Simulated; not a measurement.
`C[SiH2][GeH3]` + `O=CO` → `O=C[O][GeH3]` + `C[SiH3]`  (cleavage of the Ge–Si bond)

Gas-phase electronic energies from the program, PBE0-D4/def2-TZVP geometries. CCSD(T)/CBS adds triple-zeta CCSD(T) − MP2 to the extrapolated MP2 energy (def2 sets, frozen cores). This one scheme is used for every species. DFT in def2-TZVPP. For Ge outer-core shells are correlated without core-valence functions, which leaves a few kJ/mol of doubt a bond. Scalar relativity is left out up to krypton. One conformer a species, not always the lowest.

| species | B97M-V energy (Eh) |
| --- | --- |
| `C[SiH2][GeH3]` | -2408.98350 |
| `O=CO` | -189.80053 |
| `O=C[O][GeH3]` | -2267.63445 |
| `C[SiH3]` | -331.15699 |

Q: Work out ΔE.

A: ΔE = (-2267.63445) + (-331.15699) − (-2408.98350) − (-189.80053) = -0.00741 Eh = -19.5 kJ/mol. CCSD(T)/CBS gives -16.4 kJ/mol.

Largest T1 diagnostic among the species: 0.016.

At CCSD(T), def2-SVP lies −8.1 kJ/mol from the extrapolated value and def2-TZVPP −4.1 kJ/mol. In def2-TZVPP, CCSD(T) changes the Hartree–Fock value by +15.6 kJ/mol (the triples alone add +0.3 kJ/mol) and MP2 changes it by +12.3 kJ/mol.

Wall-clock times of runs on species here (5 to 11 atoms): PBE0-D4/def2-TZVPP single point (4 runs), 0.7 to 2 s each; PBE0-D4/def2-TZVP vibrational analysis (4 runs), 18 to 85 s each. They ran on 2 to 4 threads of various AMD EPYC, Arm Neoverse and Intel Xeon processors. The hosts were shared, so the times are rough. The program was a development build.
